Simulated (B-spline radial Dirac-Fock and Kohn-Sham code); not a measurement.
**Scattering functions of I⁻**

System: iodine as I⁻, configuration 1s2 2s2 2p6 3s2 3p6 3d10 4s2 4p6 4d10 5s2 5p6, inside a Watson sphere of charge +1 and radius 1.87 Å (a model of the Madelung potential; inside it an electron's potential energy is lowered by 7.7 eV).

The computed values come from an atomic code on a B-spline grid: Dirac-Fock orbitals of the configuration average with a finite nucleus. f₀ is the Fourier transform of the spherical electron density, S the Waller-Hartree incoherent function, and s = sin θ/λ. The electron scattering factor follows from the Mott-Bethe formula f_e = 0.023934 Å⁻¹·(Z − f₀)/s².

```tsv
s (Å⁻¹)	f₀	S	f_e (Å)
0	54.000	0.000	–
0.05	52.714	1.440	2.739
0.1	49.538	4.378	8.286
0.15	45.774	7.303	7.687
0.2	42.274	10.014	6.418
0.25	39.256	12.442	5.263
0.3	36.631	14.502	4.353
0.35	34.265	16.256	3.660
0.4	32.078	17.821	3.130
0.45	30.040	19.283	2.714
0.5	28.150	20.682	2.379
0.6	24.857	23.339	1.871
0.7	22.228	25.818	1.503
0.8	20.191	28.089	1.227
0.9	18.598	30.112	1.017
1	17.292	31.869	0.855
1.1	16.150	33.378	0.729
1.2	15.091	34.681	0.630
1.4	13.082	36.851	0.487
1.6	11.213	38.655	0.391
1.8	9.575	40.217	0.321
2	8.238	41.585	0.268
2.5	6.142	44.326	0.179
3	5.132	46.343	0.127
3.5	4.478	47.868	0.095
4	3.891	49.043	0.073
5	2.828	50.645	0.048
6	2.066	51.588	0.034
```

f₀ starts at the number of electrons, 54, and has fallen to half at s ≈ 0.53 Å⁻¹. The sum of ⟨r²⟩ over the electrons is 73.54 bohr². For an ion f_e diverges as s goes to zero, because of the net charge.
